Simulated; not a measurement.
`C[N](C)[GaH2]` + H₂Se → `[GaH2][SeH]` + `CNC`  (ligand exchange at a Ga–N bond)

Calculated with an electronic-structure code (gas phase, PBE0-D4/def2-TZVP geometries, no zero-point term in ΔE). CBS: MP2 limit from def2 TZ/QZ plus the TZ coupled-cluster correction, frozen cores. Functionals use def2-TZVPP. B3LYP here is the variant with VWN-RPA as its local correlation; programs differ in this. For Ga, Se outer-core shells are correlated without core-valence functions, which leaves a few kJ/mol of doubt a bond. Scalar relativity is left out up to krypton.

`C[N](C)[GaH2]`:

Z-matrix (Å, degrees):
```
C
N 1 1.440
H 1 1.092 2 110.8
H 1 1.100 2 111.5 3 120.2
H 1 1.100 2 111.5 3 -120.2
C 2 1.440 1 112.9 3 180.0
Ga 2 1.820 1 123.6 3 -0.0
H 6 1.092 2 110.8 1 180.0
H 6 1.100 2 111.6 1 59.8
H 6 1.100 2 111.6 1 -59.8
H 7 1.561 2 116.1 1 -180.0
H 7 1.561 2 116.1 1 0.0
```

H₂Se:

Z-matrix (Å, degrees):
```
Se
H 1 1.467
H 1 1.467 2 91.2
```

`[GaH2][SeH]`:

```xyz
5

Ga    0.062    0.679   -0.246
Se   -0.561   -1.012    1.218
H     0.823    0.287   -1.550
H    -0.338    2.120    0.198
H     0.013   -2.074    0.381
```

`CNC`:

```xyz
10

C    -0.468   -1.039   -0.404
N     0.421    0.089   -0.565
C     0.250    1.087    0.465
H    -0.262   -1.789   -1.170
H    -1.503   -0.708   -0.535
H    -0.401   -1.525    0.585
H     1.380   -0.230   -0.579
H    -0.746    1.531    0.380
H     0.980    1.888    0.332
H     0.349    0.694    1.492
```

```csv
level,ΔE (kcal/mol),difference from CCSD(T)/CBS
B97M-V,-14.2,-0.4
B3LYP-D4,-14.3,-0.5
ωB97X-V,-14.7,-0.9
CAM-B3LYP,-14.6,-0.8
MP2/def2-SVP,-11.7,2.1
CCSD/def2-SVP,-12.0,1.8
CCSD(T)/def2-SVP,-11.2,2.6
CCSD(T)/def2-TZVPP,-13.2,0.6
HF/def2-QZVPP,-19.2,-5.4
CCSD/CBS(def2),-14.6,-0.8
CCSD(T)/CBS,-13.8,0
```

Largest T1 diagnostic among the species: 0.015.

From PBE to PBE0 (25 % exact exchange), in def2-TZVPP and without D4, ΔE moves by −1.4 kcal/mol. Leaving LDA and LC-ωPBE aside and taking each functional with its dispersion term where it has one, the values, not all of them listed here, spread over 3.6 kcal/mol, from r2SCAN0-D4 to BLYP-D4. LDA lies +3.3 kcal/mol from PBE without D4. In def2-TZVPP, CCSD(T) changes the Hartree–Fock value by +6.3 kcal/mol (the triples alone add +0.8 kcal/mol) and MP2 changes it by +6.3 kcal/mol.

CCSD(T)/CBS has its own doubt, a few kJ/mol and more with outer-core shells, so smaller differences from it don't rank the levels.

Wall times of runs on species here (3 to 12 atoms): BLYP-D4/def2-TZVPP single point (4 runs), 0.5 to 2.7 s each; PBE0-D4/def2-TZVPP single point (4 runs), 0.56 to 3.2 s each; r2SCAN0-D4/def2-TZVPP single point (4 runs), 1.3 to 5.5 s each; B97M-V/def2-TZVPP single point (4 runs), 2.3 to 11 s each; PBE0-D4/def2-TZVP relaxation (4 runs), 3.7 to 25 s each; PBE0-D4/def2-TZVP vibrational analysis (4 runs), 4.5 s to 2.8 min each. They ran on 2 to 4 threads of AMD EPYC 7R13 or Arm Neoverse V1 (where recorded). Some hosts were shared with other jobs. The program was a development build.
